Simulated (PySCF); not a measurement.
Compound: In(H2S)Me3, C₃H₁₁InS.
Geometry (PBE0-D3(BJ)/def2-SVP, Å), atoms numbered from 1 in this order:
```
atom  x, y, z in Å
In1    0.0585    0.1102   -0.4316
S2     0.0800    0.1095    2.5022
H3    -1.2271   -0.2174    2.5956
H4     0.4717   -1.1785    2.6098
C5     2.2280    0.0804   -0.6374
H6     2.5103    0.2196   -1.6932
H7     2.6497   -0.8789   -0.3008
H8     2.6936    0.8931   -0.0593
C9    -1.0400    1.9863   -0.5941
H10   -1.0598    2.3217   -1.6432
H11   -0.5549    2.7768   -0.0012
H12   -2.0815    1.8771   -0.2557
C13   -1.0417   -1.7775   -0.4904
H14   -2.0157   -1.6911    0.0165
H15   -0.4689   -2.5904   -0.0171
H16   -1.2366   -2.0751   -1.5334
```

Level of theory: PySCF 2.14.0, PBE0-D3(BJ)/def2-SVP geometry optimisation, gas phase, def2 core potentials past Kr.

Which atoms are bound to In1, and at what distances?

4 atoms: C5 2.179 Å, C9 2.180 Å, C13 2.186 Å, S2 2.934 Å. The nearest atom not counted as bound is H10, at 2.76 Å (others tie with it).

List the angles at In1.

```
     angle  degrees  distance of the outer atoms (Å)
 C5–In1–C9    120.4                             3.78
C9–In1–C13    119.2                             3.77
C5–In1–C13    119.1                             3.76
 S2–In1–C5     95.0                             3.80
 S2–In1–C9     94.5                             3.79
S2–In1–C13     91.7                             3.71
```

Describe the arrangement about In1 in numbers.

Angles from 91.7° to 120.4°; τ4 = (360° − α − β)/141° = 0.85 with α and β the two widest (0 for a square, 1 for a tetrahedron).

What are the other bond lengths?

S2–H3, S2–H4 1.351 Å; C5–H6 and 8 like bonds 1.101 Å.

What are the rotational constants (commonest isotopes, rigid rotor)?

A = 2120, B = 1353, C = 1345 MHz: a near-prolate asymmetric top.

Point group: Cs (tolerance 0.08 Å). Charge 0, singlet. Whether it is a minimum is left open (no frequencies).

The PBE0-D3(BJ)/def2-SVP geometry optimisation behind this (16 atoms in its input) needed 91 s (wall time) on one thread of Intel Xeon Platinum 8488C, with a peak memory of 0.61 GiB. The host was shared, so the time is rough.
